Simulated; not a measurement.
`CN[BH][AlH2]` + `CC1(F)C=C1` → `C[C]1([AlH2])C=C1` + `CNBF`  (formal exchange of groups at the Al–B bond)

Calculated with an electronic-structure code (gas phase, PBE0-D4/def2-TZVP geometries, no zero-point term in ΔE). CCSD(T)/CBS adds triple-zeta CCSD(T) − MP2 to the extrapolated MP2 energy (def2 sets, frozen cores). This one scheme is used for every species. DFT in def2-TZVPP. B3LYP here is the variant with VWN-RPA as its local correlation; programs differ in this. Each species was taken in one conformer, which may not be the lowest.

`CN[BH][AlH2]`:

Z-matrix (Å, degrees):
```
C
N 1 1.447
H 1 1.094 2 111.3
H 1 1.089 2 108.9 3 -119.7
H 1 1.094 2 111.3 3 120.6
B 2 1.388 1 127.3 3 119.9
H 2 1.010 1 113.1 3 -60.1
Al 6 2.134 2 118.1 1 180.0
H 6 1.204 2 115.7 1 -0.1
H 8 1.604 6 118.6 2 -0.1
H 8 1.595 6 125.5 2 179.8
```

`CC1(F)C=C1`:

Cartesian coordinates in Å:
```
C 0.808 -0.969 0.315
C -0.381 -0.143 -0.071
F -1.480 -0.994 -0.220
C -0.378 1.062 -0.900
C -0.674 1.224 0.357
H 1.019 -1.716 -0.453
H 0.617 -1.496 1.253
H 1.687 -0.336 0.440
H -0.251 1.488 -1.882
H -0.967 1.881 1.160
```

`C[C]1([AlH2])C=C1`:

Cartesian coordinates in Å:
```
C -1.048 -0.916 0.560
C -0.022 0.056 0.002
Al 1.690 -0.612 -0.651
C -0.552 1.348 -0.628
C -0.049 1.489 0.542
H -0.655 -1.467 1.421
H -1.954 -0.393 0.885
H -1.344 -1.662 -0.185
H 2.070 -2.160 -0.611
H 2.727 0.443 -1.237
H -1.050 1.764 -1.487
H 0.187 2.110 1.390
```

`CNBF`:

Z-matrix (Å, degrees):
```
C
N 1 1.443
H 1 1.094 2 111.7
H 1 1.090 2 109.1 3 119.3
H 1 1.094 2 111.7 3 -121.4
B 2 1.388 1 126.0 3 -119.3
H 2 1.009 1 115.3 3 60.7
F 6 1.340 2 119.2 1 -180.0
H 6 1.197 2 121.7 1 0.0
```

CCSD(T)/CBS gives -45.0 kcal/mol.

(1) Another level gave -41.7 kcal/mol. Which?
A. PBE0-D4/def2-TZVPP
B. SCS-MP2/def2-TZVPP
C. CCSD/def2-TZVPP
D. B3LYP/def2-TZVPP

Largest T1 diagnostic among the species: 0.014.

Answers

(1) A. PBE0-D4 -41.7, SCS-MP2/def2-TZVPP -47.0, CCSD/def2-TZVPP -44.8, B3LYP -42.9 kcal/mol.

The D4 term adds −0.9 kcal/mol with B3LYP and −0.5 kcal/mol with PBE0; it sums over pairs of atoms, weighted by their polarisabilities, and B3LYP, whose exchange is more repulsive, gets the larger term. From PBE to PBE0 (25 % exact exchange), in def2-TZVPP and without D4, ΔE moves by −1.4 kcal/mol.

CCSD(T)/CBS has its own doubt, a few kJ/mol and more with outer-core shells, so smaller differences from it don't rank the levels.

Wall times of runs on species here (9 to 12 atoms): PBE0-D4/def2-TZVPP single point (4 runs), 2.2 to 4 s each on 2 to 4 threads; PBE0-D4/def2-TZVP relaxation (4 runs), 17 to 44 s each on 2 to 4 threads; CCSD(T)/def2-TZVPP single point (4 runs), 3.8 s to 8.4 min each on 2 to 4 threads, plus one NVIDIA H100 GPU for one of the runs; PBE0-D4/def2-TZVP vibrational analysis (3 runs), 1.8 to 3.4 min each on 2 threads. They ran on AMD EPYC 7R13 or Arm Neoverse V1. The hosts and some GPUs were shared, so the times are rough. The program was a development build.
